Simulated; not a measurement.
Level of theory: PBE-D3(BJ)/def2-SVP run with an electronic-structure code. Isolated molecules, 0 K electronic values unless said otherwise.

Reference species: (ClSiO1.5)8 cube (neutral, multiplicity 1).

```
Item              Value
-------------  --------
HOMO–LUMO gap   6.26 eV
dipole moment    0.00 D
HOMO           -8.01 eV
```

After one change: the HOMO–LUMO gap rises by 0.57 eV; the dipole moment hardly moves; the HOMO goes up by 0.81 eV.

Question: Name the change that produced these shifts. The new species is one of these.
A. (HSiO1.5)8 cube
B. (CH2=CHSiO1.5)8 cube
C. (CF3SiO1.5)8 cube
D. (SiH3SiO1.5)8 cube

Answer: A, (HSiO1.5)8 cube
